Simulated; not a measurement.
These are the eigenvalues of the occupied orbitals of an atom or ion with whole-number occupations (hartree). Method: Dirac Kohn-Sham, OLYP, spin-unpolarised, spherical densities, point nucleus; computed with a radial shooting solver on a logarithmic mesh with Libxc functionals.

1s1/2: -8262.749
2s1/2: -1729.362
2p1/2: -1674.408
2p3/2: -1124.818
3s1/2: -469.0644
3p1/2: -445.6013
3p3/2: -311.1472
3d3/2: -280.6139
3d5/2: -259.6876
4s1/2: -138.0955
4p1/2: -127.1278
4p3/2: -88.09102
4d3/2: -73.04255
4d5/2: -67.24315
4f5/2: -47.57140
4f7/2: -45.83420
5s1/2: -38.23502
5p1/2: -33.33891
5p3/2: -21.69639
5d3/2: -15.17398
5d5/2: -13.62407
6s1/2: -8.20999
6p1/2: -6.33895
5f5/2: -5.78763
5f7/2: -5.42692
6p3/2: -3.55035
6d3/2: -1.44033
6d5/2: -1.18368
7s1/2: -1.02238
7p1/2: -0.53961
7p3/2: -0.19186

Which element is it, and in what charge state? The configuration may be excited. Open shells, if any, fill j = l - 1/2 first.

Answer. Z = 118, oganesson, charge 0: Og in [Rn] 5f14 6d10 7s2 7p6. The list shows which subshells hold electrons but not how many an open one holds; the 1s level, -8262.7 hartree, gives Z - s = 128.6 by -(Z - s)^2/2, which with screening and relativity narrows Z to a few neighbours, and the depths of the outer levels then fix element, charge and occupations together.

Run time: the run behind this took 0.25 s of wall time on one thread (processor not recorded).
